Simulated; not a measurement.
A set of 12 reactions (substitution), with CCSD(T)/CBS values in kJ/mol:

| reaction | ΔE |
| --- | --- |
| `N=[C](O)[AlH][SH]` + H₂S → `N=C(O)S` + `[AlH2][SH]` | 26.7 |
| `BN([SiH3])[CH2][AlH2]` + CH₃OH → `CO[CH2][AlH2]` + `BN[SiH3]` | 38.9 |
| `CC[BH][AlH2]` + `[CH2]1[NH][SnH2]1` → `C[N]1[CH2][SnH2]1` + `C[BH][AlH2]` | 11.7 |
| `CC/C=C/[SiH3]` + `C[SiH2]O` → `CCO[SiH2]C` + `C=C[SiH3]` | 56.0 |
| `CCSC=S` + CH₃OH → `COC=S` + `CCS` | 13.9 |
| `CC(=N)S` + `OBS` → `CC(=N)SBO` + H₂S | 5.1 |
| `CB(C)F` + `CC(=N)Cl` → `C/N=C(/C)Cl` + `CBF` | 72.1 |
| `C=[CH][AlH][F]` + `C#CCO` → `C#CCOC=C` + `[F][AlH2]` | 62.1 |
| `[AlH2][CH2]CI` + `BO` → `BO[CH2][AlH2]` + `CI` | 69.0 |
| `CCSC=S` + `NCS` → `CCNCS` + `S=CS` | 18.7 |
| `C=C[SiH2]Cl` + `[OH][AlH2]` → `C=C[O][AlH2]` + `[SiH3]Cl` | 72.2 |
| `C=C[Si@@H](N)O[Si@H](N)Cl` + `NCF` → `C=CNCF` + `N[SiH2]O[SiH](N)Cl` | 52.7 |

Calculated with an electronic-structure code (gas phase, PBE0-D4/def2-TZVP geometries, no zero-point term in ΔE). CCSD(T)/CBS adds triple-zeta CCSD(T) − MP2 to the extrapolated MP2 energy (def2 sets, frozen cores). This one scheme is used for every species. Double bonds are as drawn, so ΔE can hold a change between cis and trans. Functionals use def2-TZVPP. def2 core potentials past Kr. For I, Sn outer-core shells are correlated without core-valence functions, which leaves a few kJ/mol of doubt a bond. Each species was taken in one conformer, which may not be the lowest. Close contacts that the SMILES don't draw, and that count in the energies: H···Al 1.95 Å in `BN([SiH3])[CH2][AlH2]`.

Question: Give the mean, mean absolute and largest difference (level minus CCSD(T)/CBS, kJ/mol) for: r2SCAN-D4, PBE0-D4, B2PLYP, r2SCAN, HF/def2-TZVPP, MP2/def2-TZVPP, SCS-MP2/def2-TZVPP, CCSD/def2-TZVPP, HF/def2-QZVPP, MP2/def2-QZVPP, SCS-MP2/def2-QZVPP, HF/CBS(def2), MP2/CBS(def2), CCSD/CBS(def2). (Estimate.)

Answer: Computed: 
```json
{"level": "r2SCAN-D4", "mean": "-3.6", "mean absolute": "4.6", "largest": "-11.2"}
{"level": "PBE0-D4", "mean": "-3.1", "mean absolute": "3.5", "largest": "-10.4"}
{"level": "B2PLYP", "mean": "-4.6", "mean absolute": "5.1", "largest": "-12.1"}
{"level": "r2SCAN", "mean": "-3.8", "mean absolute": "5.1", "largest": "-11.7"}
{"level": "HF/def2-TZVPP", "mean": "-9.7", "mean absolute": "11.1", "largest": "-30.9"}
{"level": "MP2/def2-TZVPP", "mean": "0.7", "mean absolute": "2.3", "largest": "7.2"}
{"level": "SCS-MP2/def2-TZVPP", "mean": "-2.4", "mean absolute": "2.6", "largest": "-4.9"}
{"level": "CCSD/def2-TZVPP", "mean": "-2.8", "mean absolute": "3.5", "largest": "-9.1"}
{"level": "HF/def2-QZVPP", "mean": "-9.8", "mean absolute": "11.0", "largest": "-30.3"}
{"level": "MP2/def2-QZVPP", "mean": "1.9", "mean absolute": "3.2", "largest": "8.3"}
{"level": "SCS-MP2/def2-QZVPP", "mean": "-1.1", "mean absolute": "1.7", "largest": "-3.8"}
{"level": "HF/CBS(def2)", "mean": "-9.8", "mean absolute": "11.0", "largest": "-30.3"}
{"level": "MP2/CBS(def2)", "mean": "2.8", "mean absolute": "4.0", "largest": "9.5"}
{"level": "CCSD/CBS(def2)", "mean": "-0.6", "mean absolute": "1.6", "largest": "-4.2"}
```

The largest T1 diagnostic in the set is 0.018, for `S=CS` (customary mark 0.02).

CCSD(T)/CBS is a level of theory with its own doubt, and the functionals carry their triple-zeta basis error, so these figures describe this set and don't rank the functionals.

Wall-clock times of runs on species here (3 to 17 atoms): PBE0-D4/def2-TZVPP single point (45 runs), 0.25 to 25 s each on 2 to 4 threads, plus one NVIDIA H100 GPU for 3 of the runs; r2SCAN-D4/def2-TZVPP single point (45 runs), 0.45 to 18 s each on 2 to 4 threads, plus one NVIDIA H100 GPU for 3 of the runs; MP2/def2-QZVPP single point (34 runs), 4.2 to 49 s each on 2 to 4 threads, plus one NVIDIA H100 GPU for 3 of the runs; CCSD(T)/def2-QZVPP single point (11 runs), 4.2 to 87 s each on 2 to 4 threads, plus one NVIDIA H100 GPU for 3 of the runs; CCSD(T)/def2-TZVPP single point (45 runs), 0.3 s to 20 min each on 2 to 4 threads, plus one NVIDIA H100 GPU for 3 of the runs; PBE0-D4/def2-TZVP vibrational analysis (34 runs), 2.9 s to 3.8 min each on 2 to 4 threads. They ran on various AMD EPYC, Arm Neoverse and Intel Xeon processors (where recorded). Some hosts and some GPUs were shared, and the program was a development build.
